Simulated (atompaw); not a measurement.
## Before and after: PAW (atompaw) potential for nobelium

atompaw 4.2.0.5 input, output lines left out:

```
No 102
GGA-PBE scalarrelativistic loggrid 2001 logderivrange -7 5 301
7 7 5 5 0 0
7 1 0
0 0 0
c
c
c
c
c
v
v
c
c
c
c
v
v
c
c
c
c
v
3
3.00 2.55 2.70 2.95
n
n
y
0.05
n
y
1.2
n
custom polynom vanderbiltortho sinc
4 1 troulliermartins
2.25
3.00
2.05
3.00
3.00
1.15
1.15
```

Change: wave 6s (bound): rc 2.25 bohr becomes 6s (bound): rc 2.56 bohr.

Cutoffs: the cutoffs (Ry, on a coarse ladder) from which the occupation-weighted sum of valence levels, in a spherical-Bessel basis at the reference potential, stays within 10 and 1 mRy of its value at 400 Ry; they do not see the model core or the augmentation charge, which bear on the density cutoff.

Problem. What does the change do?

Solution. The potential gets neither clearly harder nor softer (160 Ry and 260 Ry → 160 Ry and 260 Ry); the f channel sets the loose cutoff, while the largest relative change is in s, which becomes softer; neither file shows a bound ghost.

```tsv
quantity	base	changed
cutoff, loose	160 Ry	160 Ry
cutoff, tight	260 Ry	260 Ry
loose cutoff by channel (10 mRy a level)	s 10 Ry, p 15 Ry, f 90 Ry	s 8 Ry, p 15 Ry, f 90 Ry
bound ghosts	none	none
s: phases at 3.00 bohr within 0.05 rad from the reference energy up to (Ry; the scan ends near 5)	2.0	2.5
p: phases at 3.00 bohr within 0.05 rad from the reference energy up to (Ry; the scan ends near 5)	1.0	1.0
d: phases at 3.00 bohr within 0.05 rad from the reference energy up to (Ry; the scan ends near 5)	0.5	0.5
f: phases at 3.00 bohr within 0.05 rad from the reference energy up to (Ry; the scan ends near 5)	to the end of the scan	to the end of the scan
lowest overlap eigenvalue by channel	s 0.44, p 0.53, d 1.00, f 0.98	s 0.52, p 0.53, d 1.00, f 0.98
```

 The cutoffs see the waves, projectors and local potential, not the compensation charge or the core.

Cost: two timed runs behind this took 18 s of wall time each, on one thread (processor not recorded).
